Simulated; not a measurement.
The numbers below are computed, except where a source is named.
How relativity changes the ionisation of neutral actinium ([Rn] 6d1 7s2) to Ac+ ([Rn] 7s2). Spin-unpolarised spherical Kohn-Sham, LDA (Slater exchange, Perdew-Wang correlation), point nucleus unless stated (finite: rms radius 5.6697 fm), a radial shooting solver on a logarithmic mesh with Libxc functionals. A level marked "c x" has the speed of light scaled by that factor and shares open shells by 2j + 1; other Dirac levels either fill j = l - 1/2 first or share by 2j + 1.

[
 {"level": "non-rel.", "E(Ac) (hartree)": "-23716.4608", "E(Ac+) (hartree)": "-23716.2082", "IE (eV)": "6.872", "HOMO": "7s", "<r> HOMO (bohr)": "4.817"},
 {"level": "scalar-rel.", "E(Ac) (hartree)": "-25690.8124", "E(Ac+) (hartree)": "-25690.6186", "IE (eV)": "5.273", "HOMO": "6d", "<r> HOMO (bohr)": "3.538"},
 {"level": "scalar-rel., finite nucleus", "E(Ac) (hartree)": "-25678.4594", "E(Ac+) (hartree)": "-25678.2654", "IE (eV)": "5.279", "HOMO": "6d", "<r> HOMO (bohr)": "3.536"},
 {"level": "Dirac, 2j+1 shares", "E(Ac) (hartree)": "-25772.9023", "E(Ac+) (hartree)": "-25772.7089", "IE (eV)": "5.263", "HOMO": "6d5/2", "<r> HOMO (bohr)": "3.633"},
 {"level": "Dirac, low j first", "E(Ac) (hartree)": "-25772.9107", "E(Ac+) (hartree)": "-25772.7089", "IE (eV)": "5.491", "HOMO": "6d3/2", "<r> HOMO (bohr)": "3.449"},
 {"level": "Dirac, 2j+1 shares, finite nucleus", "E(Ac) (hartree)": "-25760.3343", "E(Ac+) (hartree)": "-25760.1407", "IE (eV)": "5.269", "HOMO": "6d5/2", "<r> HOMO (bohr)": "3.632"},
 {"level": "Dirac, c x 0.85", "E(Ac) (hartree)": "-26943.6004", "E(Ac+) (hartree)": "-26943.4314", "IE (eV)": "4.599", "HOMO": "6d5/2", "<r> HOMO (bohr)": "3.920"},
 {"level": "Dirac, c x 2", "E(Ac) (hartree)": "-24143.9964", "E(Ac+) (hartree)": "-24143.7582", "IE (eV)": "6.483", "HOMO": "6d5/2", "<r> HOMO (bohr)": "3.252"},
 {"level": "Dirac, c x 100", "E(Ac) (hartree)": "-23716.6234", "E(Ac+) (hartree)": "-23716.3708", "IE (eV)": "6.872", "HOMO": "7s1/2", "<r> HOMO (bohr)": "4.817"}
]

NIST Atomic Spectra Database: 5.380 eV (measured). The relativistic part of the total energy of Ac is -2044 hartree (Dirac, 2j+1 shares, finite nucleus), 8.6 % of the non-relativistic value. Spin polarisation and multiplet splitting of open shells are left out at every level.

Beside tabulated values, note that relativity, absent from the non-relativistic runs, is large for the heavy elements, and spin-unpolarised runs miss the spin-polarisation part of the exchange energy of open shells, and scalar-relativistic runs lack spin-orbit coupling.

Run times: 18 timed runs behind this took 0.18 to 0.31 s of wall time each (median 0.26 s), on one thread (processor not recorded).
